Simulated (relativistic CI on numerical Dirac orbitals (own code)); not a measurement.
## Level scheme of Pa⁴³⁺

These numbers are calculated, not measured: Dirac-Coulomb-Breit CI, orbitals from a KLI potential per configuration, model QED (radiative potential, 1s self-energy scaled to tabulated hydrogen-like ionisation energies), unscaled Slater integrals (own radial code, finite nucleus).

CI space (outside the closed core [Ar] 3d10): 4s2 4p6 4d10 4f2, 4s2 4p6 4d9 4f3, 4s2 4p6 4d10 4f 5s, 4s2 4p5 4d10 4f3, 4s2 4p6 4d10 4f 5p, 4s2 4p6 4d10 5s2, 4s 4p6 4d10 4f3, 4s2 4p6 4d10 5s 5p, 4s2 4p6 4d10 4f 5d, 4s2 4p6 4d9 4f2 5s, 4s2 4p6 4d10 5p2, 4s2 4p6 4d10 5s 5d, 4s2 4p6 4d9 4f 5s2, 4s2 4p6 4d10 4f 5f, 4s2 4p6 4d9 4f2 5p, 4p6 4d10 4f4. Levels of other configurations are missing.

```csv
No.,Configuration,Term,J,E (eV),%,Landé g,Lifetime (s)
41,4s2 4p6 4d9 4f3,5S°,2,301.841,18,1.220,2.89e-10
42,4s2 4p6 4d9 4f3,3H°,6,302.059,34,1.134,1.38e-09
43,4s2 4p6 4d9 4f3,5L°,9,302.101,36,1.076,
44,4s2 4p6 4d9 4f3,5D°,4,303.092,32,1.234,5.09e-10
45,4s2 4p6 4d9 4f3,5D°,2,303.095,22,1.138,2.35e-09
46,4s2 4p6 4d9 4f3,3I°,5,303.403,26,1.045,5.25e-10
47,4s2 4p6 4d9 4f3,3I°,7,303.442,27,1.121,5.90e-10
48,4s2 4p6 4d9 4f3,3M°,10,303.807,44,1.079,3.10e-02
49,4s2 4p6 4d9 4f3,3K°,6,303.882,31,1.014,2.00e-08
50,4s2 4p6 4d9 4f3,3H°,4,303.895,17,1.034,1.65e-10
51,4s2 4p6 4d9 4f3,5D°,1,304.069,39,0.997,1.12e-10
52,4s2 4p6 4d9 4f3,3I°,7,304.252,37,1.067,4.72e-08
53,4s2 4p6 4d9 4f3,3F°,2,304.697,42,0.799,1.39e-09
54,4s2 4p6 4d9 4f3,3H°,6,305.199,24,1.087,1.07e-09
55,4s2 4p6 4d9 4f3,3L°,8,305.260,29,1.098,1.88e-04
56,4s2 4p6 4d9 4f3,3P°,0,306.023,49,,1.39e-07
57,4s2 4p6 4d9 4f3,3H°,4,306.125,30,1.029,4.64e-10
58,4s2 4p6 4d9 4f3,3G°,3,306.337,24,1.088,2.32e-10
59,4s2 4p6 4d9 4f3,3D°,2,306.981,29,1.211,3.82e-09
60,4s2 4p6 4d9 4f3,5H°,6,306.999,32,1.085,8.45e-09
61,4s2 4p6 4d9 4f3,3F°,2,308.559,40,0.849,1.25e-10
62,4s2 4p6 4d9 4f3,3K°,8,308.575,29,1.071,2.16e-04
63,4s2 4p6 4d9 4f3,1H°,5,308.592,23,1.029,2.23e-10
64,4s2 4p6 4d9 4f3,3D°,1,309.677,52,1.002,1.09e-10
65,4s2 4p6 4d9 4f3,3S°,1,309.829,30,1.585,9.19e-11
66,4s2 4p6 4d9 4f3,3G°,3,310.127,40,0.993,1.71e-10
67,4s2 4p6 4d9 4f3,3H°,4,310.133,20,1.059,1.99e-10
68,4s2 4p6 4d9 4f3,5I°,6,310.373,35,1.066,1.89e-09
69,4s2 4p6 4d9 4f3,5D°,0,311.049,56,,1.06e-07
70,4s2 4p6 4d9 4f3,3G°,4,311.111,23,1.145,6.36e-10
71,4s2 4p6 4d9 4f3,3I°,6,311.291,32,1.112,1.37e-09
72,4s2 4p6 4d9 4f3,3L°,9,311.437,46,1.096,1.05e-04
73,4s2 4p6 4d9 4f3,3G°,4,311.538,20,1.092,1.21e-10
74,4s2 4p6 4d9 4f3,3G°,5,311.956,28,1.095,1.35e-09
75,4s2 4p6 4d9 4f3,1M°,9,312.211,29,1.086,3.64e-05
76,4s2 4p6 4d9 4f3,3K°,7,312.250,34,1.064,5.83e-09
77,4s2 4p6 4d9 4f3,3H°,6,312.516,23,1.096,1.20e-09
78,4s2 4p6 4d9 4f3,3I°,7,312.551,36,1.127,2.63e-10
79,4s2 4p6 4d9 4f3,3G°,4,313.070,33,1.071,1.09e-10
80,4s2 4p6 4d9 4f3,3F°,3,313.212,21,1.224,7.32e-11
81,4s2 4p6 4d9 4f3,5H°,7,313.503,35,1.137,3.52e-10
82,4s2 4p6 4d9 4f3,3G°,5,313.847,24,1.062,3.84e-10
83,4s2 4p6 4d9 4f3,3F°,2,313.940,27,1.129,3.46e-10
84,4s2 4p6 4d9 4f3,5P°,1,314.146,28,1.116,3.01e-10
85,4s2 4p6 4d9 4f3,5I°,8,314.192,26,1.105,3.42e-05
```

Energies count from the lowest computed level; ° marks odd parity; lifetimes are radiative, by E1, M1, E2, M2 decay to levels of this space only.

The mean weight of the leading LS term, summed over parents, in these 45 levels is 31 %, and that of the leading jj configuration (from the same eigenvectors) 78 %, so jj coupling describes them better and the LS labels are nominal.

At this charge energies of transitions that change n are usually good to better than 1 %, and those within a shell (Δn = 0) to a few per cent.

LS names give the leading component of a level, which can be under half, so a name can repeat, a term be missing and a line seem to break the LS rules.

Run time: the calculation behind this took 1.8 s of wall time on one thread (processor not recorded).
